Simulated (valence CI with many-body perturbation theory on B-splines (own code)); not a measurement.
## Th LXX: magnetic and hyperfine properties of the levels

Method: valence CI with perturbative core correlation (CI+MBPT): three valence electrons over a frozen Dirac-Fock core [Ar], a basis of 7 s, 7 p, 8 d, 6 f, 4 g, 1 h functions for each j, with the one-electron correlation potential Σ1, the two-electron term Σ2, the three-electron term Σ3, Breit, model QED; selected CI, second order for the rest, scaled by the run's own slope (own B-spline code, finite nucleus).

No measured spectrum was set against this ion. As an estimate, large intervals hold to a few tenths of a per cent, small ones and those within an open d or f shell to about a per cent. Excitations out of the core, of the other parity, are not computed and may begin above about 302 eV (a cautious bound); beyond it only levels of the ground parity were kept, without lifetimes. Only levels of the ground parity were solved; by the run's estimate the other parity begins above the list, which can be wrong where configurations are misplaced.

A/g_I is the dipole constant over the nuclear g factor μ/I (μ in nuclear magnetons, uniformly magnetised nucleus), B/Q the quadrupole constant per barn. Both hold the static response of the core; the bare values leave it out. Large factors of s and p1/2 electrons are usually good to 5 to 10 %; those of open d and f shells near neutrality can be off by tens of per cent, and small factors of p3/2, d and f electrons come from cancelling terms and can be off by a factor of two or in sign, in half-filled shells by more. B is blank for J = 1/2, where it vanishes, and for nearly pure S terms. Energies count from the lowest level.

Levels are named by their leading jj configuration (3d3/2^4 stands for four electrons in 3d with j = 3/2), which in mixed levels can hold well under half, so a name can repeat and another be missing. Letters in brackets count levels of one name in rising energy.

```
                    Level  E (eV)      g  A/g_I (MHz)  A/g_I bare  B/Q (MHz/b)  B/Q bare
          (3d3/2^3) J=3/2    0.00  0.747       220000      219000      -149000   -150000
(3d3/2^2 3d5/2) J=5/2 [a]  174.88  1.051       123000      124000       -80600    -81200
    (3d3/2^2 3d5/2) J=3/2  182.55  1.141        98900      100000       -19600    -19700
    (3d3/2^2 3d5/2) J=9/2  186.18  1.013       141000      142000       165000    166000
    (3d3/2^2 3d5/2) J=7/2  187.66  1.019       137000      138000        69300     69500
    (3d3/2^2 3d5/2) J=1/2  189.50  1.759      -104000      -99200                       
(3d3/2^2 3d5/2) J=5/2 [b]  221.61  1.190        84500       86000       259000    260000
(3d3/2 3d5/2^2) J=7/2 [a]  360.18  1.127        96500       97600       -29600    -29900
    (3d3/2 3d5/2^2) J=9/2  366.14  1.118       105000      106000        38900     38700
(3d3/2 3d5/2^2) J=3/2 [a]  373.71  1.080       121000      122000      -139000   -139000
   (3d3/2 3d5/2^2) J=11/2  377.38  1.072       119000      120000       294000    296000
    (3d3/2 3d5/2^2) J=1/2  377.46  1.543       -52700      -49500                       
(3d3/2 3d5/2^2) J=5/2 [a]  378.21  1.319        28700       30800       144000    145000
(3d3/2 3d5/2^2) J=7/2 [b]  390.03  1.067       123000      124000        57300     57800
(3d3/2 3d5/2^2) J=5/2 [b]  391.47  1.067       126000      127000       -45300    -45500
(3d3/2 3d5/2^2) J=3/2 [b]  418.61  0.841       203000      202000       198000    199000
          (3d5/2^3) J=9/2  552.25  1.166        82600       83900        10400     10400
          (3d5/2^3) J=3/2  570.51  1.161        83400       84700         3830      3820
          (3d5/2^3) J=5/2  583.21  1.167        82700       84000         9880      9930
```

**Question.** Take the isotope of mass number 229, with I = 5/2, μ = 0.46 μN and Q = 3.11 b. What is the hyperfine structure of (3d3/2^2 3d5/2) J=5/2 [b]?

**Answer.** From the table A = 15600 MHz, B = 806000 MHz. Shifts from the centre of gravity in MHz: F = 0: 428000, F = 1: 250000, F = 2: -33300, F = 3: -277000, F = 4: -263000, F = 5: 299000.

Cost: the run behind this took 12 s on one thread of Intel Xeon at 2.3 GHz. The host was shared, so the time is rough.
